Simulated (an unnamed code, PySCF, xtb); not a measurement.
Gas-phase reaction R1 → P1 + P2, each structure at its B3LYP-D3(BJ)/def2-SVP stationary point, reached from a drawn start (curvature not checked).
R1, C4H12Si (SMILES C[Si](C)(C)C) (charge 0, multiplicity 1):
```csv
atom,x (Å),y (Å),z (Å)
Si,0.0000,0.0000,0.0000
C,1.1174,1.1138,1.0393
H,1.7235,1.7773,0.4004
H,0.5254,1.7503,1.7177
H,1.8099,0.5183,1.6569
C,1.0613,-1.0672,-1.1420
H,1.7501,-1.7056,-0.5642
H,0.4355,-1.7272,-1.7655
H,1.6692,-0.4439,-1.8185
C,-1.1640,1.0672,-1.0371
H,-0.5997,1.7313,-1.7126
H,-1.8290,0.4439,-1.6577
H,-1.7994,1.7013,-0.3968
C,-1.0147,-1.1138,1.1398
H,-1.6489,-0.5183,1.8173
H,-1.6755,-1.7801,0.5608
H,-0.3614,-1.7475,1.7623
```
P1, C3H8Si (SMILES C=[Si](C)C) (charge 0, multiplicity 1):
```xyz
12

Si    -0.1328    -0.2276     0.0251
C      1.7415    -0.1303     0.0516
H      2.0943     0.5129     0.8747
H      2.1778    -1.1318     0.1829
H      2.1297     0.2974    -0.8877
C     -0.9822     1.4319    -0.1930
H     -0.6794     1.9112    -1.1387
H     -2.0755     1.3072    -0.2020
H     -0.7182     2.1237     0.6241
C     -0.9897    -1.6968     0.1843
H     -0.4828    -2.6578     0.3114
H     -2.0827    -1.7400     0.1674
```
P2, CH4 (SMILES C) (charge 0, multiplicity 1):
```
atom    x (Å)    y (Å)    z (Å)
----  -------  -------  -------
C      0.0000   0.0000   0.0000
H     -0.7180  -0.2866  -0.7814
H      0.1170   1.0930   0.0070
H     -0.3708  -0.3352   0.9791
H      0.9718  -0.4712  -0.2047
```

P less R. No zero-point or thermal terms.

Correlated levels freeze the cores.

Programs: unnamed code (Gaussian basis) for Hartree–Fock, density functionals and correlated methods; PySCF for the D3/D4 terms; xtb for the GFN methods. All values are computed, each at the level named.

| level | reaction energy (kJ/mol) |
|---|---|
| GFN1-xTB | 192.1 |
| r2SCAN-D4/def2-TZVPP | 218.5 |
| B3LYP/def2-TZVPP | 192.7 |
| B3LYP-D4/def2-TZVPP | 207.4 |
| PBE0-D4/def2-TZVPP | 225.1 |
| wB97M-V/def2-TZVPP | 222.1 |
| MP2/cc-pV(Q+d)Z | 223.2 |
| CCSD/cc-pV(D+d)Z | 212.1 |
| CCSD/cc-pV(T+d)Z | ? |

Problem. Complete the blanks.

Solution. 
- CCSD/cc-pV(T+d)Z, reaction energy (kJ/mol): 219.2

The unnamed code is an electronic-structure program.
